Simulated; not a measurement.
All-electron atom: Pu IV in [Rn] 5f3.5 6d1 7s0.5 (fractional occupations, a model configuration). Method: non-relativistic Kohn-Sham, LDA (Slater exchange, Perdew-Wang correlation), spin-unpolarised, spherical densities, point nucleus; relativity is left out, which matters for an element this heavy; computed with a radial shooting solver on a logarithmic mesh with Libxc functionals.

Radial electron density D(r) = 4 pi r^2 rho(r):

r (bohr),D(r) (e/bohr)
0.001604,14.33
0.002209,24.26
0.003018,38.92
0.004123,59.08
0.005632,83.30
0.007757,107.0
0.0106,120.8
0.01448,120.0
0.01978,113.6
0.02702,123.7
0.03721,157.5
0.05083,175.5
0.06945,156.8
0.09487,155.9
0.1307,170.2
0.1785,128.2
0.2439,118.3
0.3331,119.8
0.4588,58.33
0.6268,41.18
0.8562,31.69
1.17,14.97
1.611,9.325
2.201,4.037
3.007,0.9657
4.107,0.2071
5.656,0.02339
7.728,0.0006565

D(r) has 5 maxima, at r = 0.0121, 0.0496, 0.124, 0.293, 0.642 bohr, and minima at 0.0204, 0.0822, 0.215, 0.607 bohr, inside which lie 1.90, 11.48, 30.86, 63.18 electrons.

Time and hardware: the calculation behind this took 0.15 s (wall time) on one thread (processor not recorded).
